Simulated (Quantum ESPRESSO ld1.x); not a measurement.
Ionisation ladder of plutonium, from Pu41+ to Pu43+. Each ion is in the ground configuration listed by NIST, and IE = E(next ion) - E(this ion). Calculated with ld1.x of Quantum ESPRESSO 7.5: Dirac Kohn-Sham, LDA (Slater exchange, VWN5 correlation), spin-unpolarised, spherical densities, point nucleus; open shells are shared between the two j in proportion to 2j + 1.

| species | configuration | E (hartree) | IE, Delta-SCF (eV) | IE, NIST (eV) | kind | error (eV) |
|---|---|---|---|---|---|---|
| Pu41+ | [Kr] 4d10 4f7 | -28697.13 | 1930.4 | 1890 | theory | +40.4 |
| Pu42+ | [Kr] 4d10 4f6 | -28626.19 | 2004.6 | 1990 | theory | +14.6 |
| Pu43+ | [Kr] 4d10 4f5 | -28552.52 | 2079.8 | 2070 | theory | +9.8 |

Reference values: NIST Atomic Spectra Database (exp. = measured, semi-emp. = semi-empirical, theory = theoretical value adopted there). The ionisation energy per charge of the ion left behind rises most, in proportion, at Pu42+ ([Kr] 4d10 4f6), from 45.961 to 46.618 eV. Spin polarisation and multiplet splitting are left out, so open shells lie too high by an amount that depends on their filling. Sharing an open shell by 2j + 1 raises it above the true ground level by a part of the spin-orbit splitting, which enters the differences from NIST.

Beside tabulated values, note that spin-unpolarised runs miss the spin-polarisation part of the exchange energy of open shells.

Timing: 4 timed runs behind this needed 0.68 to 0.91 s of wall time each, on one thread (processor not recorded).
